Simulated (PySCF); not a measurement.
BH₂F, SMILES BF. The structure is a stationary point at PBE0-D3(BJ)/def2-TZVPD.

TDDFT-ωB97X/def2-TZVPD run with PySCF puts the lowest singlet excitations at 6.20, 9.13, 9.75, 10.06, 10.56, 10.88 eV and the lowest triplet (TDA) at 5.65 eV.

Question: What are the lowest singlet roots from PySCF 2.14.0 with EOM-CCSD/aug-cc-pVDZ? (The exact figures need the calculation; the answer reports its results.)

Answer: 6.36, 9.31, 9.72, 10.26, 10.43, 10.55 eV; triplets 5.87, 9.10, 9.44 eV. S1 differs by 0.16 eV (second minus first; roots are paired by order, and the bases may differ).
